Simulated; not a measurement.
`[OH][Zn][CH2]Br` + `FB(F)I` → `[OH][Zn][B](F)F` + `BrCI`  (formal exchange of groups at a Zn–C bond)

Calculated with an electronic-structure code (gas phase, PBE0-D4/def2-TZVP geometries, no zero-point term in ΔE). CCSD(T)/CBS is the MP2 limit (def2-TZVPP, def2-QZVPP) plus CCSD(T) − MP2 in def2-TZVPP, frozen cores. Functionals use def2-TZVPP. HSE06 is defined as in plane-wave codes. Elements past krypton have def2 core potentials. For Br, I outer-core shells are correlated without core-valence functions, which leaves a few kJ/mol of doubt a bond. Scalar relativity is left out up to krypton. One conformer a species, not always the lowest.

```csv
species,HSE06 energy (Eh)
`[OH][Zn][CH2]Br`,-4468.07368
`FB(F)I`,-522.26828
`[OH][Zn][B](F)F`,-2079.45590
`BrCI`,-2910.84966
```

(1) Work out ΔE.

Largest T1 diagnostic among the species: 0.016.

## Answers

(1) ΔE = (-2079.45590) + (-2910.84966) − (-4468.07368) − (-522.26828) = 0.03640 Eh = +95.6 kJ/mol. CCSD(T)/CBS gives +94.8 kJ/mol.

From BLYP to BHLYP (50 % exact exchange), in def2-TZVPP and without D4, ΔE moves by +15.1 kJ/mol. At CCSD(T), def2-SVP lies +11.9 kJ/mol from the extrapolated value and def2-TZVPP +2.8 kJ/mol. Leaving LDA and LC-ωPBE aside and taking each functional with its dispersion term where it has one, the values, not all of them listed here, spread over 21.8 kJ/mol, from BLYP-D4 to r2SCAN0-D4. LDA lies +5.7 kJ/mol from PBE without D4.

Wall-clock times of runs on species here (4 to 7 atoms): BLYP-D4/def2-TZVPP single point (4 runs), 1.3 to 12 s each; PBE0-D4/def2-TZVP vibrational analysis (4 runs), 32 s to 2.7 min each. They ran on 2 to 4 threads of Arm Neoverse V1 or Arm Neoverse V2 (where recorded). Some hosts were shared, and the program was a development build.
